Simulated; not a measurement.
Reactions of CH₇BSi₂ (`[SiH3]B1C[SiH2]1`).

Isolated molecules relaxed with PBE0-D4/def2-TZVP; ΔE leaves out vibrations. CBS: MP2 limit from def2 TZ/QZ plus the TZ coupled-cluster correction, frozen cores. This one scheme is used for every species. Functionals use def2-TZVPP. B3LYP here is the variant with VWN-RPA as its local correlation; programs differ in this. For Ge outer-core shells are correlated without core-valence functions, which leaves a few kJ/mol of doubt a bond. Scalar relativity is left out up to krypton. Each species was taken in one conformer, which may not be the lowest.

| reaction | PBE-D4 (kJ/mol) | B3LYP-D4 (kJ/mol) | r2SCAN-D4 (kJ/mol) | HF/CBS(def2) (kJ/mol) |
| --- | --- | --- | --- | --- |
| `[SiH3]B1C[SiH2]1` + `[AlH2][GeH3]` → `B1C[SiH2]1` + `[SiH3][AlH][GeH3]` | -11 | -6 | -8 | -7 |
| `[SiH3]B1C[SiH2]1` + `N[SiH2][GeH3]` → `NB1C[SiH2]1` + `[SiH3][SiH2][GeH3]` | -104 | -99 | -100 | -100 |
| `[SiH3]B1C[SiH2]1` + `F[SiH](F)/C=C\[SiH3]` → `[SiH3]B1C[SiH]1[SiH3]` + `C=C[SiH](F)F` | -31 | -22 | -28 | -20 |
| `[SiH3]B1C[SiH2]1` + HCl → `ClB1C[SiH2]1` + SiH₄ | -77 | -85 | -85 | -102 |
| `[SiH3]B1C[SiH2]1` → `B1C[SiH2][SiH2]1` | -106 | -95 | -107 | -88 |
| `[SiH3]B1C[SiH2]1` + `C[O][AlH][Cl]` → `[SiH3][AlH][Cl]` + `COB1C[SiH2]1` | -4 | 4 | 5 | -6 |
| `[SiH3]B1C[SiH2]1` + `[SiH3]OCS` → `[SiH3]OCS[SiH3]` + `B1C[SiH2]1` | -45 | -53 | -52 | -58 |
| `[SiH3]B1C[SiH2]1` → `B1[SiH2]C[SiH2]1` | -44 | -51 | -50 | -79 |
| `[SiH3]B1C[SiH2]1` → `[SiH3][SiH]1BC1` | -12 | -9 | -11 | -9 |
| `[SiH3]B1C[SiH2]1` + `C[SiH](O)P` → `C[SiH](O)[SiH3]` + `PB1C[SiH2]1` | -2 | -2 | -3 | -10 |

Question: Give the CCSD(T)/CBS values in the same order. (Best estimate.)

Answer: Computed: -6, -90, -24, -79, -101, 9, -53, -57, -9, 3 kJ/mol.

Largest T1 diagnostic: 0.017, for `PB1C[SiH2]1`.

Wall times of runs on species here (2 to 14 atoms): PBE-D4/def2-TZVPP single point (24 runs), 0.25 to 12 s each on 2 to 4 threads, plus one NVIDIA H100 GPU for one of the runs; PBE0-D4/def2-TZVP vibrational analysis (20 runs), 1.5 s to 7.1 min each on 2 to 4 threads. They ran on various AMD EPYC, Arm Neoverse and Intel Xeon processors (where recorded). Some hosts and some GPUs were shared with other jobs. The program was a development build.
